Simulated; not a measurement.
Fm16+, configuration [Hg] 5f4. All-electron calculation, scalar-relativistic Kohn-Sham, LB94 model potential, spin-polarised, spherical densities, finite nucleus; open shells are filled with parallel spins first (spin-orbit coupling, left out, can overturn this in heavy ions); Fermi nuclear charge, rms radius 5.89 fm (estimated from 0.836 A^(1/3) + 0.57 fm). Program: a radial shooting solver on a logarithmic mesh with Libxc functionals.

Unscreened Slater integrals over Kohn-Sham orbitals (hartree). They are taken over the spin-up orbitals.

integral,value
"F0(5f,5f)",1.0699
"F2(5f,5f)",0.55816
"F4(5f,5f)",0.37651
"F6(5f,5f)",0.28141
"F0(5f,6s)",0.92040
"G3(5f,6s)",0.24403
"F0(5f,5d)",1.1519
"F2(5f,5d)",0.59219
"F4(5f,5d)",0.39801
"G1(5f,5d)",0.73273
"G3(5f,5d)",0.46331
"G5(5f,5d)",0.33507
"F0(5f,5p)",1.2026
"F2(5f,5p)",0.59227
"G2(5f,5p)",0.52865
"G4(5f,5p)",0.36432
"F0(6s,6s)",0.83915
"F0(6s,5d)",0.96401
"G2(6s,5d)",0.17414
"F0(6s,5p)",0.98931
"G1(6s,5p)",0.10460
"F0(5d,5d)",1.2612
"F2(5d,5d)",0.67042
"F4(5d,5d)",0.46047
"F0(5d,5p)",1.3317
"F2(5d,5p)",0.70121
"G1(5d,5p)",0.88040
"G3(5d,5p)",0.55814
"F0(5p,5p)",1.4201
"F2(5p,5p)",0.76420

Derived for the open shells (J is the average intra-shell exchange parameter used in DFT+U). 5f: F4/F2 = 0.675, F6/F2 = 0.504, J = (286 F2 + 195 F4 + 250 F6)/6435 = 0.04715 hartree.

The calculation behind this took 0.38 s on one thread (processor not recorded).
